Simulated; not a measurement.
Kinetic energies: the exact non-interacting value of the Kohn-Sham orbitals and orbital-free approximations, in hartree. Species: No+ [Rn] 5f14 7s1; Ge3+ [Ar] 3d10 4s1; Yb+ [Xe] 4f14 6s1; N [He] 2s2 2p3. Calculated with a radial shooting solver on a logarithmic mesh with Libxc functionals: non-relativistic Kohn-Sham, r2SCAN, spin-polarised, spherical densities, point nucleus; meta-GGA in the generalised Kohn-Sham scheme. Every spin shell is full or empty, so the densities are truly spherical. Functionals are evaluated on that one density, not self-consistently.

| functional | No+ | Ge3+ | Yb+ | N |
|---|---|---|---|---|
| exact | 32788.9 | 2073.57 | 13391.8 | 54.4338 |
| Thomas-Fermi | 31395 | 1945.8 | 12738 | 49.501 |
| von Weizsacker | 10696 | 1003.0 | 4968.4 | 44.127 |
| TF + vW | 42091 | 2948.8 | 17706 | 93.628 |
| TF + vW/9 | 32583 | 2057.3 | 13290 | 54.404 |
| TF + vW/5 | 33534 | 2146.4 | 13732 | 58.326 |
| LC94 | 32804 | 2073.0 | 13386 | 54.555 |
| APBEK | 32809 | 2074.7 | 13390 | 54.598 |
| revAPBEK | 32849 | 2079.5 | 13410 | 54.947 |
| Perdew 92 | 32586 | 2057.5 | 13291 | 54.413 |
| Thakkar | 32517 | 2063.2 | 13285 | 54.601 |
| Pearson | 32541 | 2048.8 | 13267 | 52.754 |
| LKT | 37558 | 2548.2 | 15630 | 79.007 |
| PG1 | 36498 | 2449.5 | 15138 | 75.237 |
| Ernzerhof | 32644 | 2065.1 | 13320 | 55.200 |

Timing: 4 timed runs behind this took 0.17 to 0.52 s of wall time each, on one thread (processor not recorded).
